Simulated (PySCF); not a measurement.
CH₈AsIn, neutral, multiplicity 1. Atoms are numbered in the order given.

```xyz
11

In     0.3576    -1.0946     0.0000
H      1.2449    -1.0793     1.5069
H      1.2449    -1.0793    -1.5069
C     -1.7838    -1.5740     0.0000
H     -1.9111    -2.6683     0.0000
H     -2.2781    -1.1724    -0.8972
H     -2.2781    -1.1724     0.8972
As    -0.0684     1.8865     0.0000
H     -0.8372     2.5611     1.1248
H     -0.8372     2.5611    -1.1248
H      1.0877     2.8732     0.0000
```
Charge 0, spin multiplicity 1.

Geometry optimised at B3LYP-D3(BJ)/def2-SVP. The structure was generated by enumeration; whether it is a known compound was not checked. The def2 effective core potentials stand for the cores of In; spin–orbit coupling is left out.

Computed with TDA-PBE/def2-SVPD (PySCF).

Vertical excitations. Gas-phase values at a fixed geometry. State labels are in the subgroup Cs.

```csv
state,symmetry,energy (eV),λ (nm),f,main pairs
S1,A',4.72,263,0.001,HOMO→LUMO 99 %
S2,A",5.02,247,0.000,HOMO−1→LUMO 95 %
S3,A",5.13,242,0.000,HOMO→LUMO+2 95 %
S4,A',5.14,241,0.030,HOMO→LUMO+1 94 %
S5,A",5.31,234,0.000,HOMO−1→LUMO+1 100 %
S6,A',5.47,227,0.022,HOMO−1→LUMO+2 92 %
S7,A',5.66,219,0.000,HOMO→LUMO+3 96 %
S8,A",5.91,210,0.028,HOMO−1→LUMO+3 99 %
S9,A',6.44,193,0.044,"HOMO→LUMO+4 54 %, HOMO→LUMO+5 38 %"
S10,A',6.49,191,0.580,HOMO−2→LUMO 82 %
T1,A',4.53,274,0,HOMO→LUMO 99 %
T2,A",4.75,261,0,HOMO−1→LUMO 99 %
T3,A',4.93,252,0,HOMO→LUMO+1 97 %
T4,A",5.08,244,0,HOMO→LUMO+2 98 %
```
Triplets are in the Tamm–Dancoff approximation.
